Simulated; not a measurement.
`C[O][SnH2][F]` → `[CH2]` (triplet) + `[OH][SnH2][F]`  (formal loss of a carbene)

Computed with an electronic-structure code on PBE0-D4/def2-TZVP structures; ΔE is electronic, products minus reactants. CBS: MP2 limit from def2 TZ/QZ plus the TZ coupled-cluster correction, frozen cores. This one scheme is used for every species. Functionals use def2-TZVPP. B3LYP here is the variant with VWN-RPA as its local correlation; programs differ in this. HSE06 is defined as in plane-wave codes. Triplets are unrestricted, without spin–orbit coupling. def2 core potentials past Kr. For Sn outer-core shells are correlated without core-valence functions, which leaves a few kJ/mol of doubt a bond. Each species was taken in one conformer, which may not be the lowest.

```csv
level,ΔE (kcal/mol),difference from CCSD(T)/CBS
PBE-D4,92.1,2.1
revPBE-D4,89.0,-1.0
BLYP-D4,90.1,0.1
PBE0-D4,89.6,-0.4
r2SCAN0-D4,83.7,-6.3
HSE06-D4,89.7,-0.3
CAM-B3LYP-D4,90.6,0.6
ωB97X-V,93.5,3.5
PBE,90.7,0.7
revPBE,85.0,-5.0
B3LYP,87.5,-2.5
r2SCANh,84.1,-5.9
HSE06,88.6,-1.4
CAM-B3LYP,89.4,-0.6
RPA@PBE/def2-TZVPP,87.4,-2.6
HF/def2-TZVPP,57.1,-32.9
CCSD(T)/CBS,90.0,0
```

Task: What do rigid-rotor, harmonic-oscillator terms from PBE0-D4/def2-TZVP frequencies (298.15 K, 1 bar) make of the CCSD(T)/CBS value? (Estimate.)

Result: Computed: ΔZPE = -7.0 kcal/mol, ΔH = +84.5 kcal/mol, ΔS = 155 J/(mol·K), ΔG = +73.5 kcal/mol. Open shells count their whole term as degenerate.

Largest T1 diagnostic among the species: 0.014.

The D4 term adds +2.2 kcal/mol with B3LYP and +1.2 kcal/mol with PBE0; it sums over pairs of atoms, weighted by their polarisabilities, and B3LYP, whose exchange is more repulsive, gets the larger term. In def2-TZVPP, CCSD(T) changes the Hartree–Fock value by +30.6 kcal/mol (the triples alone add +2.6 kcal/mol) and MP2 changes it by +32.4 kcal/mol. From BLYP to BHLYP (50 % exact exchange), in def2-TZVPP and without D4, ΔE moves by −2.1 kcal/mol.

CCSD(T)/CBS has its own doubt, a few kJ/mol and more with outer-core shells, so smaller differences from it don't rank the levels.

Wall-clock times of runs on species here (3 to 9 atoms): revPBE-D4/def2-TZVPP single point (3 runs), 0.46 to 1.1 s each; B3LYP-D4/def2-TZVPP single point (3 runs), 0.66 to 2.4 s each; r2SCAN0-D4/def2-TZVPP single point (3 runs), 0.81 to 2.4 s each; PBE0-D4/def2-TZVP vibrational analysis (3 runs), 1.9 to 75 s each. They ran on 2 to 4 threads of AMD EPYC 7R13 (where recorded). Some hosts were shared, so the times are rough. The program was a development build.
